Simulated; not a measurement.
All-electron atom: neutral oganesson in [Rn] 5f14 6d8 7s2 7p6 7d2 (a chosen configuration; the ground configuration is not known). All-electron calculation, scalar-relativistic Kohn-Sham, r2SCAN, spin-polarised, spherical densities, finite nucleus; open shells are filled with parallel spins first (spin-orbit coupling, left out, can overturn this in heavy ions); meta-GGA in the generalised Kohn-Sham scheme; Fermi nuclear charge, rms radius 6.14 fm (estimated from 0.836 A^(1/3) + 0.57 fm). Program: a radial shooting solver on a logarithmic mesh with Libxc functionals.

Radial electron density D(r) = 4 pi r^2 rho(r):

```
   r/bohr * D(r) (the largest magnitude, 252, reaches the edge; | marks zero)
 0.001393 |                          *
 0.001949 |                                *
 0.002728 |                                      *
 0.003817 |                                         *
 0.005385 |                                         *
 0.007535 |                                     *
  0.01054 |                                 *
  0.01475 |                                     *
  0.02081 |                                                *
  0.02912 |                                                      *
  0.04075 |                                              *
  0.05703 |                                            *
   0.0798 |                                                      *
   0.1126 |                                            *
   0.1575 |                                      *
   0.2204 |                                        *
   0.3084 |                     *
   0.4351 |                  *
   0.6088 |             *
    0.852 |      *
    1.192 |   *
    1.668 | *
    2.353 |*
    3.293 *
    4.608 *
    6.448 *
    9.096 *
    12.73 *
    17.81 *
```

D(r) has 5 maxima, at r = 0.00434, 0.0282, 0.0837, 0.195, 0.446 bohr, and minima at 0.0110, 0.0506, 0.142, 0.365 bohr, inside which lie 1.76, 10.38, 30.17, 62.69 electrons.

Run time: the run behind this took 0.45 s (wall time) on one thread of Arm Neoverse N1. The host was shared, so the time is rough.
